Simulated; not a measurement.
Ideal-gas functions of ClH4ISiSn (`[SiH3][SnH]([Cl])[I]`) at 298.15 K and 1 bar, from a frequency run at PBE0-D4/def2-TZVP.

Molar mass 313.19 g/mol, point group C1 (symmetry number 1), electronic degeneracy 1, moments of inertia 321.798, 774.005, 977.651 u Å². Harmonic wavenumbers (cm⁻¹, unscaled): 58, 73, 82, 88, 203, 309, 365, 457, 483, 558, 573, 839, 930, 931, 1944, 2231, 2251, 2261.

Use S(trans) = R[1.5 ln M + 2.5 ln T − 1.1517]; rotational temperatures θ = 24.2544 K / I; S(rot) = R[ln(√π/σ · √(T³/θAθBθC)) + 1.5]; for each mode x = 1.438777 ν̃/T, S = R[x/(eˣ − 1) − ln(1 − e⁻ˣ)] and H = RT x/(eˣ − 1); 1 cm⁻¹ = 0.0119627 kJ/mol; R = 8.31446 J/(mol·K).

Problem. By hand: the entropy, in J/(mol·K).

Solution. Translation 180.5. Rotation: θ = 0.0754, 0.0313, 0.0248 K, giving 128.8. Vibration, mode by mode: 18.93, 17.03, 16.08, 15.50, 8.81, 5.72, 4.61, 3.24, 2.94, 2.21, 2.09, 0.74, 0.52, 0.52, 0.01, 0.00, 0.00, 0.00, in all 98.9. Electronic 0.0. Sum 408.2 J/(mol·K).

Problem. By hand: H − E and G − E in kJ/mol, counted from the electronic energy.

Solution. Zero-point energy ½ × 14636 × 0.0119627 = 87.5; thermal vibration 14.3; translation, rotation and pV give 4 RT = 9.9. H − E = 111.7 kJ/mol, and G − E = 111.7 − 298.15 × 408.2/1000 = -10.0 kJ/mol.

Vibration gives 24 % of the entropy, 67.5 J/(mol·K) of it from the modes under 150 cm⁻¹: soft modes count most, and the harmonic formula is weakest for them. The sum counts one conformer and one mirror image; others add a mixing term.

Wall-clock times of runs on this molecule (8 atoms): PBE0-D4/def2-TZVP relaxation, 30 s; PBE0-D4/def2-TZVP vibrational analysis, 3.3 min. They ran on 4 threads of Intel Xeon Platinum 8259CL. The hosts were shared with other jobs. The program was a development build.
